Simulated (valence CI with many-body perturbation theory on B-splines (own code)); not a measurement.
The numbers below are computed, except where a source is named.
Level structure of Mc LXVII

Method: configuration interaction combined with many-body perturbation theory (CI+MBPT): three valence electrons over a frozen Dirac-Fock core [Kr] 4d10, radial functions for each j: 7 s, 7 p, 7 d, 7 f, 4 g, 2 h, with the one-electron correlation potential Σ1, the two-electron term Σ2, the three-electron term Σ3, Breit, model QED; selected CI, second order for the rest, scaled by the run's own slope (own B-spline code, finite nucleus).

The last digits are not significant, and no measured levels were compared; by estimate large intervals hold to a few tenths of a per cent, small ones and those within an open d or f shell to about a per cent. The list stops below the first excitations out of the core. Only levels of the ground parity were solved; by the run's estimate the other parity begins above the list, which can be wrong where configurations are misplaced. The start configuration was taken from a lighter ion of the sequence.

Levels 1 to 41 of 41, with energies above the lowest level, (4f5/2^3) J=9/2. "Leading %" is the weight of the configuration and term that name the level; weights of strongly mixed levels are sums over their largest components and can fall short. In the jj column 3d3/2^4 stands for four electrons in 3d with j = 3/2.

| No. | Configuration | Term | J | E (cm⁻¹) | Leading % | Leading jj | g | Second component |
| --- | --- | --- | --- | --- | --- | --- | --- | --- |
| 1 | 4f3 | 4I° | 9/2 | 0 | 53 | 4f5/2^3 (99 %) | 0.823 | 37 % 4f3 2H° |
| 2 | 4f3 | 2D° | 3/2 | 86519 | 46 | 4f5/2^3 (99 %) | 0.818 | 29 % 4f3 4F° |
| 3 | 4f3 | 2F° | 5/2 | 143820 | 41 | 4f5/2^3 (99 %) | 0.818 | 36 % 4f3 4G° |
| 4 | 4f3 | 4I° | 11/2 | 396890 | 84 | 4f5/2^2 4f7/2 (100 %) | 0.975 | 15 % 4f3 2H° |
| 5 | 4f3 | 2G° | 9/2 | 439000 | 35 | 4f5/2^2 4f7/2 (99 %) | 0.981 | 34 % 4f3 4I° |
| 6 | 4f3 | 2K° | 13/2 | 472500 | 62 | 4f5/2^2 4f7/2 (98 %) | 0.983 | 23 % 4f3 4I° |
| 7 | 4f3 | 4F° | 5/2 | 474600 | 62 | 4f5/2^2 4f7/2 (100 %) | 1.001 | 24 % 4f3 2D° |
| 8 | 4f3 | 2G° | 7/2 | 477830 | 54 | 4f5/2^2 4f7/2 (100 %) | 0.975 | 24 % 4f3 4G° |
| 9 | 4f3 | 4F° | 3/2 | 478140 | 33 | 4f5/2^2 4f7/2 (100 %) | 1.220 | 33 % 4f3 4S° |
| 10 | 4f3 | 2L° | 15/2 | 510050 | 55 | 4f5/2^2 4f7/2 (99 %) | 0.995 | 37 % 4f3 2K° |
| 11 | 4f3 | 4G° | 7/2 | 520620 | 54 | 4f5/2^2 4f7/2 (99 %) | 1.063 | 22 % 4f3 2F° |
| 12 | 4f3 | 4D° | 5/2 | 541330 | 38 | 4f5/2^2 4f7/2 (99 %) | 1.065 | 30 % 4f3 2D° |
| 13 | 4f3 | 4D° | 1/2 | 542000 | 67 | 4f5/2^2 4f7/2 (100 %) | 0.204 | 33 % 4f3 2P° |
| 14 | 4f3 | 4D° | 3/2 | 542710 | 41 | 4f5/2^2 4f7/2 (99 %) | 1.025 | 38 % 4f3 2D° |
| 15 | 4f3 | 2I° | 11/2 | 544390 | 45 | 4f5/2^2 4f7/2 (99 %) | 1.023 | 43 % 4f3 2H° |
| 16 | 4f3 | 2H° | 9/2 | 582720 | 40 | 4f5/2^2 4f7/2 (97 %) | 1.041 | 35 % 4f3 2G° |
| 17 | 4f3 | 2F° | 7/2 | 719770 | 47 | 4f5/2^2 4f7/2 (95 %) | 1.159 | 29 % 4f3 4D° |
| 18 | 4f3 | 4I° | 13/2 | 824630 | 76 | 4f5/2 4f7/2^2 (99 %) | 1.058 | 22 % 4f3 2K° |
| 19 | 4f3 | 2H° | 9/2 | 871690 | 41 | 4f5/2 4f7/2^2 (100 %) | 1.062 | 36 % 4f3 4F° |
| 20 | 4f3 | 4I° | 15/2 | 882890 | 44 | 4f5/2 4f7/2^2 (97 %) | 1.068 | 37 % 4f3 2L° |
| 21 | 4f3 | 2H° | 11/2 | 884060 | 61 | 4f5/2 4f7/2^2 (99 %) | 1.097 | 22 % 4f3 4G° |
| 22 | 4f3 | 4F° | 7/2 | 887900 | 53 | 4f5/2 4f7/2^2 (100 %) | 1.073 | 39 % 4f3 2G° |
| 23 | 4f3 | 4S° | 3/2 | 900570 | 43 | 4f5/2 4f7/2^2 (100 %) | 1.296 | 28 % 4f3 2D° |
| 24 | 4f3 | 4G° | 9/2 | 926350 | 55 | 4f5/2 4f7/2^2 (99 %) | 1.115 | 26 % 4f3 2H° |
| 25 | 4f3 | 2D° | 5/2 | 926850 | 65 | 4f5/2 4f7/2^2 (99 %) | 1.160 | 24 % 4f3 4F° |
| 26 | 4f3 | 2P° | 1/2 | 948490 | 67 | 4f5/2 4f7/2^2 (100 %) | 0.434 | 33 % 4f3 4D° |
| 27 | 4f3 | 2I° | 11/2 | 949710 | 40 | 4f5/2 4f7/2^2 (99 %) | 1.066 | 31 % 4f3 2H° |
| 28 | 4f3 | 2I° | 13/2 | 952490 | 83 | 4f5/2 4f7/2^2 (100 %) | 1.041 | 17 % 4f3 2K° |
| 29 | 4f3 | 2L° | 17/2 | 961440 | 100 | 4f5/2 4f7/2^2 (100 %) | 1.047 |  |
| 30 | 4f3 | 2D° | 3/2 | 973660 | 45 | 4f5/2 4f7/2^2 (99 %) | 0.993 | 42 % 4f3 4D° |
| 31 | 4f3 | 2F° | 5/2 | 987640 | 46 | 4f5/2 4f7/2^2 (100 %) | 0.957 | 29 % 4f3 4D° |
| 32 | 4f3 | 4D° | 7/2 | 1002000 | 48 | 4f5/2 4f7/2^2 (95 %) | 1.225 | 27 % 4f3 2F° |
| 33 | 4f3 | 2G° | 9/2 | 1037700 | 67 | 4f5/2 4f7/2^2 (98 %) | 1.046 | 28 % 4f3 2H° |
| 34 | 4f3 | 2G° | 7/2 | 1071800 | 49 | 4f5/2 4f7/2^2 (97 %) | 1.023 | 41 % 4f3 2F° |
| 35 | 4f3 | 2F° | 5/2 | 1177800 | 73 | 4f5/2 4f7/2^2 (94 %) | 0.927 | 20 % 4f3 2D° |
| 36 | 4f3 | 4I° | 15/2 | 1274700 | 48 | 4f7/2^3 (98 %) | 1.109 | 44 % 4f3 2K° |
| 37 | 4f3 | 2G° | 9/2 | 1317300 | 49 | 4f7/2^3 (99 %) | 1.122 | 28 % 4f3 4F° |
| 38 | 4f3 | 2H° | 11/2 | 1346300 | 50 | 4f7/2^3 (99 %) | 1.123 | 36 % 4f3 4G° |
| 39 | 4f3 | 2D° | 3/2 | 1354000 | 42 | 4f7/2^3 (100 %) | 1.111 | 39 % 4f3 2P° |
| 40 | 4f3 | 2D° | 5/2 | 1441800 | 44 | 4f7/2^3 (94 %) | 1.074 | 38 % 4f3 2F° |
| 41 | 4f3 | 2F° | 7/2 | 1488500 | 60 | 4f7/2^3 (97 %) | 1.115 | 20 % 4f3 2G° |

The ionisation energy to 4f2 3H_4 of the next ion comes out as 4529.7 eV. All 41 levels together are meant to be complete up to 2783500 cm⁻¹.

The run behind this took 37 s (wall time) on one thread of Intel Xeon at 2.3 GHz. The host was shared, so the time is rough.
